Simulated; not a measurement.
Z-matrix (Å, degrees):
```
Si
O 1 1.6824
Si 2 1.6737 1 117.52
O 3 1.6769 2 105.59 1 -55.68
O 3 1.6769 2 105.60 1 55.68
Si 5 1.6772 3 116.86 2 -55.62
O 6 1.6726 5 105.55 3 55.54
O 6 1.6770 7 105.60 1 55.80
Si 8 1.6770 6 116.80 7 -55.48
O 9 1.6726 8 105.59 6 55.48
H 3 1.4645 2 113.27 1 -180.00
H 9 1.4646 10 113.38 1 179.85
H 6 1.4646 7 113.39 1 -179.85
C 1 1.8407 2 114.84 3 180.00
H 14 1.1037 1 107.53 2 57.07
H 14 1.1037 15 106.26 1 114.91
C 14 1.5368 15 111.18 16 121.09
H 17 1.1009 14 111.28 15 -59.07
H 17 1.1012 18 107.81 14 122.12
H 17 1.1012 18 107.81 19 115.77
```
Charge 0, spin multiplicity 1.

**Question.** Give the HOMO, total energy, LUMO, dipole moment and HOMO–LUMO gap at the level CAM-B3LYP-D3(BJ)/def2-SVP // B3LYP-D3(BJ)/def2-SVP run with an electronic-structure code.

**Answer.** 
| Item | Value |
|---|---|
| HOMO | -10.41 eV |
| total energy | -1690.0188 Ha |
| LUMO | 2.13 eV |
| dipole moment | 1.21 D |
| HOMO–LUMO gap | 12.55 eV |
